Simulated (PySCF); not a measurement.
Magnetic shielding above rings: a mixed set.

Probes without a nucleus sit at each ring's centroid and 1 Å off its mean plane on both sides; NICS is minus the shielding there, NICSzz its component along the normal. Level: GIAO PBE0/pcSseg-1 (PySCF, non-relativistic, gas phase) on the GFN2-xTB geometries, one conformer each. Atom numbers follow the mapped SMILES.

Question: Order these rings by mean NICS(1)zz, lowest (most negative) first (ppm).
A. ring C4–C8–C9 in `[CH2:1]=[CH:2][CH2:3][C:4]1([SiH2:5][N:6]=[CH2:7])[CH2:8][CH2:9]1`
B. ring C3–C4–S5–C6–P8 in `[N:1]#[C:2][c:3]1[cH:4][s:5][c:6]([SiH3:7])[p:8]1`
C. ring C2–C3–C4–P5–C8–C9 in `[CH3:1][CH:2]1[CH:3]=[CH:4][P:5]([CH2:6][OH:7])[CH:8]=[CH:9]1`
D. ring P3–N5–C7–C8–N9 in `[CH:1]#[C:2][P+:3]1([CH3:4])[N:5]([CH3:6])[CH2:7][CH2:8][N:9]1[CH3:10]` (charge +1)
E. ring C2–O3–C4–P9–C10 in `[CH3:1][c:2]1[o:3][c:4]([C:5]([F:6])([F:7])[F:8])[p:9][c:10]1[CH:11]=[O:12]`
F. ring C3–C4–C5–C6 in `[N:1]#[C:2][C@@H:3]1[CH:4]=[CH:5][C@H:6]1[NH:7][CH:8]=[O:9]`
G. ring C3–C4–P6–C9–C10 in `[CH2:1]=[CH:2][C:3]1=[C:4]([CH3:5])[P@:6]([CH3:7])(=[S:8])[CH:9]=[CH:10]1`

Answer: B (-25.7), A (-24.0), E (-22.1), C (-5.3), D (-2.8), G (-0.6), F (0.9).

| SMILES | ring | NICS(0) | NICS(1) | NICS(1)zz | HOMA | rms pucker (Å) | ring atoms with four or more neighbours |
| --- | --- | --- | --- | --- | --- | --- | --- |
| N#Cc1csc([SiH3])p1 | 5-membered ring with P and S; formal bonds all aromatic | -11.8 | -11.6 | -25.7 | 0.71 | 0.00 | 0 |
| C=CCC1([SiH2]N=C)CC1 | 3-membered carbocycle; formal bonds all single | -45.8 | -9.3 | -24.0 | – | 0.00 | 3 |
| Cc1oc(C(F)(F)F)pc1C=O | 5-membered ring with O and P; formal bonds all aromatic | -10.4 | -10.4 | -22.1 | 0.47 | 0.00 | 0 |
| CC1C=CP(CO)C=C1 | 6-membered ring with P; formal bonds 2 double, 4 single | -2.9 | -3.8 | -5.3 | – | 0.23 | 1 |
| C#C[P+]1(C)N(C)CCN1C | 5-membered ring with 2 N and P; formal bonds all single | -9.6 | -3.7 | -2.8 | – | 0.15 | 3 |
| C=CC1=C(C)[P@](C)(=S)C=C1 | 5-membered ring with P; formal bonds 2 double, 3 single | -0.5 | -3.2 | -0.6 | – | 0.02 | 1 |
| N#C[C@@H]1C=C[C@H]1NC=O | 4-membered carbocycle; formal bonds 1 double, 3 single | 0.2 | -2.5 | 0.9 | – | 0.01 | 2 |

NICS(0) gives another order. The isotropic NICS(1) gives another order. HOMA uses Krygowski's 1993 parameters; it is left out where a ring has a four-coordinate atom, a triple bond, no multiple bond or a kind of bond without parameters. NICS(1) and NICS(1)zz are means over the two faces.

Cost: 7 timed runs behind this (PBE0/pcSseg-1 NMR shielding; inputs of 12 to 24 atoms) took 19 s to 2.6 min of wall time each (median 62 s), on one thread of various Arm Neoverse and Intel Xeon processors (where recorded). Some hosts were shared with other jobs.
